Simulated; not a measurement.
Program: an electronic-structure code.

A structure relaxed at PBE0-D4/def2-TZVP, charge 0, multiplicity 1:

```xyz
9

F    -0.736    1.847    0.104
C     0.076    1.023    0.887
Si    0.669   -0.475   -0.137
Zn   -1.137   -1.336   -1.433
H    -0.510    0.698    1.752
H     0.910    1.629    1.253
H     1.228   -1.451    0.846
H     1.812   -0.036   -0.991
H    -2.313   -1.898   -2.281
```

**Question.** Give its formula and SMILES.

**Answer.** CH5FSiZn, `FC[SiH2][ZnH]`.

**Question.** Summarise the bond lengths by kind.

**Answer.** 1 × C–F 1.396 Å; 1 × C–Si 1.909 Å; 2 × C–H 1.094 to 1.095 Å; 1 × Si–Zn 2.383 Å; 2 × H–Si 1.493 to 1.494 Å; 1 × H–Zn 1.555 Å.

Wall time of a run on this molecule: PBE0-D4/def2-TZVP vibrational analysis, 88 s. It ran on 4 threads of Arm Neoverse V2. Shared host; development build.
